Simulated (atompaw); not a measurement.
**Logarithmic derivatives: erbium, PAW (atompaw)**

* Element: erbium (Er)
* Generator: atompaw 4.2.0.5
* Type: PAW
* Functional: PBEsol
* Relativity: scalar-relativistic
* Frozen core: [Kr] 4d10 5s2
* Valence charge: 20
* Reference configuration: 4f12 5p6 5d0 6s0.5 6p0 (charge +1.5)
* Partial waves: 6s (bound): rc 3.00 bohr; 6s channel at -0.2 Ry: rc 3.00 bohr; 5p (bound): rc 1.70 bohr; 6p (bound, empty): rc 3.00 bohr; 5d (bound, empty): rc 3.00 bohr; 5d channel at -0.3 Ry: rc 2.55 bohr; 4f (bound): rc 1.45 bohr; 4f channel at -0.5 Ry: rc 1.45 bohr
* Local potential: vpsmatchnc scheme with l = 4 at 0.5 Ry, radius 2.60 bohr
* Core correction: smooth core density matched at 2.00 bohr
* Augmentation charge: sinc compensation charge, radius 2.70 bohr; PAW radius 3.00 bohr; waves and projectors: custom polynom vanderbiltortho

The phase is arctan(r·u′/u) with u = r·R(r), unwrapped; energies in Ry, scanned from -5 to 5 Ry. A pole is an energy at which the radial function vanishes at the test radius. The pseudo phase is shifted by a multiple of π to meet the all-electron one at the reference energy, and phase errors are pseudo minus all-electron; the curves can meet again beyond the range given. Levels narrower than the energy grid can be missing from the lists of poles.

Question: For each channel, where are the poles, and over which energies does the pseudopotential scatter like the atom?

Answer:

```json
{"channel": "s", "radius (bohr)": "3.00", "reference energy (Ry)": "-0.87", "poles, all-electron": "-4.56, 1.20", "poles, pseudo": "1.19, 4.70", "unbroken range about the reference energy with phases within 0.05 rad": "-4.4 to 2.8", "phase error 1 Ry above the reference energy (rad)": "-0.000"}
{"channel": "p", "radius (bohr)": "3.00", "reference energy (Ry)": "-0.57", "poles, all-electron": "-2.61, 2.51", "poles, pseudo": "-2.61, 1.59", "unbroken range about the reference energy with phases within 0.05 rad": "below 0.1", "phase error 1 Ry above the reference energy (rad)": "-0.070"}
{"channel": "d", "radius (bohr)": "3.00", "reference energy (Ry)": "-0.73", "poles, all-electron": "-0.12, 4.81", "poles, pseudo": "-0.09", "unbroken range about the reference energy with phases within 0.05 rad": "below 0.7", "phase error 1 Ry above the reference energy (rad)": "+0.017"}
{"channel": "f", "radius (bohr)": "3.00", "reference energy (Ry)": "-0.99", "poles, all-electron": "-0.96, 2.61", "poles, pseudo": "-0.96, 2.64", "unbroken range about the reference energy with phases within 0.05 rad": "below 4.2", "phase error 1 Ry above the reference energy (rad)": "+0.000"}
```

Note: ghost state, extra bound levels that the all-electron valence spectrum of the same l lacks: s at -106.9 eV. A true bound ghost makes a file unfit for plane-wave use.

Phases in the s channel:

```json
{"E (Ry)": "-5.00", "all-electron": "1.377", "pseudo": "-1.742"}
{"E (Ry)": "-4.52", "all-electron": "-1.664", "pseudo": "-1.755"}
{"E (Ry)": "-4.04", "all-electron": "-1.760", "pseudo": "-1.772"}
{"E (Ry)": "-3.56", "all-electron": "-1.788", "pseudo": "-1.793"}
{"E (Ry)": "-3.08", "all-electron": "-1.819", "pseudo": "-1.822"}
{"E (Ry)": "-2.60", "all-electron": "-1.863", "pseudo": "-1.864"}
{"E (Ry)": "-2.12", "all-electron": "-1.933", "pseudo": "-1.934"}
{"E (Ry)": "-1.64", "all-electron": "-2.071", "pseudo": "-2.071"}
{"E (Ry)": "-1.16", "all-electron": "-2.450", "pseudo": "-2.450"}
{"E (Ry)": "-0.68", "all-electron": "-3.612", "pseudo": "-3.612"}
{"E (Ry)": "-0.20", "all-electron": "-4.333", "pseudo": "-4.333"}
{"E (Ry)": "0.28", "all-electron": "-4.552", "pseudo": "-4.552"}
{"E (Ry)": "0.76", "all-electron": "-4.653", "pseudo": "-4.654"}
{"E (Ry)": "1.24", "all-electron": "-4.716", "pseudo": "-4.718"}
{"E (Ry)": "1.72", "all-electron": "-4.766", "pseudo": "-4.771"}
{"E (Ry)": "2.20", "all-electron": "-4.812", "pseudo": "-4.825"}
{"E (Ry)": "2.68", "all-electron": "-4.864", "pseudo": "-4.904"}
{"E (Ry)": "3.16", "all-electron": "-4.937", "pseudo": "-5.100"}
{"E (Ry)": "3.64", "all-electron": "-5.067", "pseudo": "-6.756"}
{"E (Ry)": "4.12", "all-electron": "-5.404", "pseudo": "-7.686"}
{"E (Ry)": "4.60", "all-electron": "-6.547", "pseudo": "-7.835"}
```

The atompaw run behind this needed 7.8 s of wall time on one thread (processor not recorded).
